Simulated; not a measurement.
Reaction (substitution at a C–S bond): `C#CS` + `FB[SeH]` → `C#C[Se]BF` + H₂S

Program: an electronic-structure code. Geometries: PBE0-D4/def2-TZVP. ΔE: electronic, gas phase. CCSD(T)/CBS adds triple-zeta CCSD(T) − MP2 to the extrapolated MP2 energy (def2 sets, frozen cores). This one scheme is used for every species. Functionals use def2-TZVPP. B3LYP here is the variant with VWN-RPA as its local correlation; programs differ in this. HSE06 is defined as in plane-wave codes. For Se outer-core shells are correlated without core-valence functions, which leaves a few kJ/mol of doubt a bond. Scalar relativity is left out up to krypton. One conformer a species, not always the lowest.

`C#CS`:

Cartesian coordinates in Å:
```
C 0.518 -1.138 -0.030
C 0.107 -0.026 0.181
S -0.399 1.520 0.599
H 0.874 -2.121 -0.228
H -1.100 1.765 -0.522
```

`FB[SeH]`:

Z-matrix (Å, degrees):
```
B
F 1 1.320
Se 1 1.934 2 118.0
H 1 1.194 2 119.8 3 180.0
H 3 1.467 1 93.3 2 -180.0
```

`C#C[Se]BF`:

Cartesian coordinates in Å:
```
C -1.146 -0.470 1.791
C -0.845 0.198 0.838
Se -0.455 1.274 -0.585
B 0.981 0.249 -1.397
F 1.402 -0.886 -0.894
H -1.406 -1.069 2.633
H 1.470 0.705 -2.387
```

H₂S:

Z-matrix (Å, degrees):
```
S
H 1 1.341
H 1 1.341 2 92.3
```

```
             level  ΔE (kJ/mol)  difference from CCSD(T)/CBS
       LDA (SPW92)          9.8                         10.6
            PBE-D4          5.3                          6.1
           BLYP-D4          2.5                          3.3
         r2SCAN-D4          5.6                          6.4
            B97M-V          3.6                          4.4
           PBE0-D4          4.8                          5.6
          B3LYP-D4          2.7                          3.5
        r2SCANh-D4          5.4                          6.2
        r2SCAN0-D4          5.2                          6.0
          HSE06-D4          4.8                          5.6
      CAM-B3LYP-D4          2.8                          3.6
           ωB97X-V          1.7                          2.5
           ωB97M-V          1.7                          2.5
            B2PLYP          1.6                          2.4
          PBE-QIDH          1.8                          2.6
               PBE          7.3                          8.1
            revPBE          7.0                          7.8
              BLYP          6.2                          7.0
              PBE0          6.6                          7.4
             B3LYP          5.8                          6.6
           r2SCANh          6.1                          6.9
           r2SCAN0          5.9                          6.7
             BHLYP          4.8                          5.6
           LC-ωPBE          4.3                          5.1
RPA@PBE/def2-TZVPP         -4.3                         -3.5
       HF/def2-SVP          2.0                          2.8
      MP2/def2-SVP          1.7                          2.5
     CCSD/def2-SVP          4.0                          4.8
  CCSD(T)/def2-SVP          3.6                          4.4
     HF/def2-TZVPP          2.3                          3.1
    MP2/def2-TZVPP         -5.2                         -4.4
SCS-MP2/def2-TZVPP         -5.0                         -4.2
   CCSD/def2-TZVPP         -3.3                         -2.5
CCSD(T)/def2-TZVPP         -3.7                         -2.9
     HF/def2-QZVPP          1.6                          2.4
    MP2/def2-QZVPP         -3.7                         -2.9
SCS-MP2/def2-QZVPP         -3.7                         -2.9
      HF/CBS(def2)          1.5                          2.3
     MP2/CBS(def2)         -2.3                         -1.5
    CCSD/CBS(def2)         -0.4                          0.4
       CCSD(T)/CBS         -0.8                            0
```

Largest T1 diagnostic among the species: 0.013.

Leaving LDA and LC-ωPBE aside and taking each functional with its dispersion term where it has one, the values spread over 4.0 kJ/mol, from B2PLYP to r2SCAN-D4. In def2-TZVPP, CCSD(T) changes the Hartree–Fock value by −6.0 kJ/mol (the triples alone add −0.5 kJ/mol) and MP2 changes it by −7.4 kJ/mol.

CCSD(T)/CBS has its own doubt, a few kJ/mol and more with outer-core shells, so smaller differences from it don't rank the levels.

Wall-clock times of runs on species here (3 to 7 atoms): CCSD(T)/def2-SVP single point (4 runs), 0.15 to 7.5 s each; CAM-B3LYP-D4/def2-TZVPP single point (4 runs), 0.25 to 4.5 s each; r2SCANh-D4/def2-TZVPP single point (4 runs), 0.4 to 6 s each; wB97X-V/def2-TZVPP single point (4 runs), 0.45 to 10 s each; PBE0-D4/def2-TZVP relaxation (4 runs), 0.6 to 41 s each; CCSD(T)/def2-QZVPP single point (2 runs), 8 s to 2.2 min each. They ran on 2 threads of Intel Xeon Platinum 8259CL (where recorded). Some hosts were shared, and the program was a development build.
